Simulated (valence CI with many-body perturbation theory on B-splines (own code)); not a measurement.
**E1 line list for Rf XCI**

Level of theory: relativistic CI+MBPT: four valence electrons over a frozen Dirac-Fock core [Ne], a basis of 11 s, 11 p, 9 d, 7 f, 5 g, 2 h, 1 i functions for each j, with the one-electron correlation potential Σ1 (screened to all orders), the two-electron term Σ2, the three-electron term Σ3, Breit, model QED; selected single and double excitations, second order for the rest (own B-spline code, finite nucleus).

The last digits are not significant, and no measured levels were compared; by estimate large intervals hold to a few tenths of a per cent, small ones and those within an open d or f shell to about a per cent.

Lines 151 to 200 of 275 in falling wavelength, among levels below 5201.9 eV, chosen from the strongest by gf and those to the six lowest levels. Wavelengths and rates use the calculated energies. Electric multipoles are in the length gauge, E1 and E2 with the static RPA response of the core. Weak lines are less certain than strong ones. Lines between different terms over intervals too small for the method are left out, as are lines whose strength nearly cancels. The highest levels of a list are the least certain.

Levels are named by their leading jj configuration (3d3/2^4 stands for four electrons in 3d with j = 3/2), which in mixed levels can hold well under half, so a name can repeat and another be missing. Letters in brackets count levels of one name in rising energy.

```tsv
λ vac (nm)	Upper	Lower	A (s⁻¹)	log gf	Branch %
0.5369	(3s 3p1/2 3p3/2^2) J=2 [b]	(3s^2 3p1/2 3p3/2) J=1	4.27e+12	-1.04	16.8
0.5363	(3p1/2^2 3p3/2 3d3/2) J=2	(3s 3p1/2^2 3d3/2) J=1	2.58e+13	-0.25	98.5
0.5362	(3p1/2^2 3p3/2^2) J=0	(3s 3p1/2^2 3p3/2) J=1	2.00e+13	-1.06	97.7
0.5357	(3s 3p1/2 3p3/2 3d3/2) J=3 [b]	(3s^2 3p1/2 3d3/2) J=2	2.12e+13	-0.19	31.9
0.5356	(3s 3p1/2 3p3/2 3d5/2) J=3 [d]	(3s^2 3p1/2 3d5/2) J=3	1.90e+13	-0.24	38.1
0.5356	(3s 3p1/2 3p3/2^2) J=1 [a]	(3s^2 3p1/2 3p3/2) J=1	1.65e+13	-0.67	98.7
0.5352	(3s 3p1/2 3p3/2 3d5/2) J=2 [c]	(3s^2 3p1/2 3d5/2) J=2	5.61e+12	-0.92	57.1
0.5347	(3s 3p1/2 3p3/2 3d5/2) J=3 [d]	(3s^2 3p1/2 3d5/2) J=2	2.83e+13	-0.07	56.8
0.5345	(3s 3p1/2 3p3/2 3d3/2) J=2 [b]	(3s 3p1/2^2 3p3/2) J=2	1.82e+12	-1.41	10.1
0.5345	(3s 3p1/2 3p3/2 3d5/2) J=1 [c]	(3s^2 3p1/2 3d5/2) J=2	3.84e+12	-1.31	61.7
0.5345	(3p1/2^2 3p3/2 3d3/2) J=1	(3s 3p1/2^2 3d3/2) J=1	7.02e+12	-1.04	47.3
0.5337	(3s 3p1/2 3p3/2 3d3/2) J=1 [b]	(3s^2 3p1/2 3d3/2) J=2	1.83e+13	-0.63	25.9
0.5331	(3p1/2^2 3p3/2 3d3/2) J=3	(3s 3p1/2^2 3d3/2) J=2	6.98e+13	0.32	99.4
0.5330	(3s 3p1/2 3p3/2 3d3/2) J=3 [c]	(3s^2 3p1/2 3d3/2) J=2	5.42e+13	0.21	77.2
0.5326	(3s 3p1/2 3p3/2^2) J=1 [b]	(3s^2 3p1/2 3p3/2) J=2	7.16e+13	-0.04	81.0
0.5326	(3s 3p1/2 3p3/2 3d3/2) J=1 [c]	(3s^2 3p1/2 3d3/2) J=2	6.24e+13	-0.10	82.9
0.5326	(3s 3p1/2 3p3/2 3d3/2) J=1 [b]	(3s 3p1/2^2 3p3/2) J=1	3.39e+12	-1.36	4.8
0.5315	(3s 3p1/2 3p3/2 3d5/2) J=2 [d]	(3s^2 3p1/2 3d5/2) J=3	5.71e+13	0.08	75.5
0.5314	(3s 3p1/2 3p3/2 3d3/2) J=1 [c]	(3s 3p1/2^2 3p3/2) J=1	1.75e+11	-2.65	0.2
0.5310	(3s 3p1/2 3p3/2 3d3/2) J=2 [c]	(3s 3p1/2^2 3p3/2) J=2	6.44e+12	-0.87	23.5
0.5308	(3s 3p1/2 3p3/2 3d3/2) J=2 [d]	(3s^2 3p1/2 3d3/2) J=2	1.87e+13	-0.40	17.8
0.5305	(3s 3p1/2 3p3/2 3d5/2) J=2 [d]	(3s^2 3p1/2 3d5/2) J=2	1.53e+13	-0.49	20.3
0.5298	(3s 3p1/2 3p3/2^2) J=1 [b]	(3s^2 3p1/2 3p3/2) J=1	1.66e+13	-0.68	18.8
0.5296	(3s 3p1/2 3p3/2 3d3/2) J=2 [d]	(3s 3p1/2^2 3p3/2) J=1	4.10e+12	-1.06	3.9
0.5292	(3s 3p1/2 3p3/2 3d3/2) J=2 [f]	(3s^2 3p1/2 3d3/2) J=1	1.54e+14	0.51	74.3
0.5272	(3s 3p1/2 3p3/2 3d3/2) J=3 [b]	(3s 3p1/2^2 3p3/2) J=2	4.51e+13	0.12	67.8
0.5267	(3s^2 3p3/2 3d3/2) J=3	(3s^2 3p1/2 3p3/2) J=2	5.83e+13	0.23	99.9
0.5253	(3s 3p1/2 3p3/2 3d3/2) J=1 [b]	(3s 3p1/2^2 3p3/2) J=2	4.87e+13	-0.22	68.9
0.5247	(3s 3p1/2 3p3/2 3d3/2) J=3 [c]	(3s 3p1/2^2 3p3/2) J=2	1.58e+13	-0.34	22.5
0.5242	(3s 3p1/2 3p3/2 3d3/2) J=1 [c]	(3s 3p1/2^2 3p3/2) J=2	1.26e+13	-0.81	16.7
0.5241	(3s 3p1/2 3d3/2^2) J=1 [a]	(3s 3p1/2^2 3d3/2) J=2	4.24e+13	-0.28	51.4
0.5238	(3s 3p1/2 3p3/2 3d3/2) J=2 [e]	(3s^2 3p1/2 3d3/2) J=2	4.15e+13	-0.07	30.0
0.5237	(3s^2 3d3/2 3d5/2) J=3	(3s^2 3p1/2 3d5/2) J=3	7.98e+13	0.36	66.5
0.5228	(3s^2 3d3/2 3d5/2) J=3	(3s^2 3p1/2 3d5/2) J=2	3.80e+13	0.04	31.7
0.5227	(3s 3p1/2 3p3/2 3d3/2) J=2 [e]	(3s 3p1/2^2 3p3/2) J=1	3.34e+13	-0.16	24.2
0.5225	(3s 3p1/2 3p3/2 3d3/2) J=2 [d]	(3s 3p1/2^2 3p3/2) J=2	7.54e+13	0.19	71.8
0.5222	(3s^2 3p3/2 3d3/2) J=1	(3s^2 3p1/2 3p3/2) J=2	7.35e+12	-1.05	5.8
0.5221	(3s 3p1/2 3p3/2 3d3/2) J=1 [d]	(3s^2 3p1/2 3d3/2) J=2	9.89e+11	-1.92	0.7
0.5216	(3s^2 3d3/2 3d5/2) J=4	(3s^2 3p1/2 3d5/2) J=3	9.82e+13	0.56	98.0
0.5215	(3s^2 3p3/2 3d3/2) J=2	(3s^2 3p1/2 3p3/2) J=2	1.16e+14	0.37	75.6
0.5214	(3s 3p1/2 3d3/2^2) J=1 [a]	(3s 3p1/2^2 3d3/2) J=1	4.00e+13	-0.31	48.5
0.5212	(3s 3p1/2 3d3/2^2) J=1 [b]	(3s 3p1/2^2 3d3/2) J=2	1.68e+13	-0.69	15.6
0.5210	(3s 3p1/2 3p3/2 3d3/2) J=1 [d]	(3s 3p1/2^2 3p3/2) J=1	1.32e+14	0.21	92.3
0.5208	(3s^2 3d3/2 3d5/2) J=2	(3s^2 3p1/2 3d5/2) J=3	2.82e+13	-0.24	23.3
0.5207	(3s 3p1/2 3d3/2^2) J=0	(3s 3p1/2^2 3d3/2) J=1	1.04e+14	-0.37	99.9
0.5206	(3s^2 3d3/2^2) J=0 [b]	(3s^2 3p1/2 3d3/2) J=1	2.26e+14	-0.04	99.5
0.5200	(3s 3p1/2 3d3/2^2) J=2 [b]	(3s 3p1/2^2 3d3/2) J=2	1.16e+14	0.37	82.0
0.5199	(3s^2 3d3/2 3d5/2) J=2	(3s^2 3p1/2 3d5/2) J=2	9.05e+13	0.26	74.7
0.5198	(3s^2 3d3/2^2) J=0 [a]	(3s 3p1/2^2 3p3/2) J=1	9.22e+13	-0.43	81.8
0.5196	(3s^2 3p3/2 3d3/2) J=0	(3s^2 3p1/2 3p3/2) J=1	9.63e+13	-0.41	99.9
```

Time and hardware: the calculation behind this took 3 min on one thread of Arm Neoverse V2. The host was shared, so the time is rough.
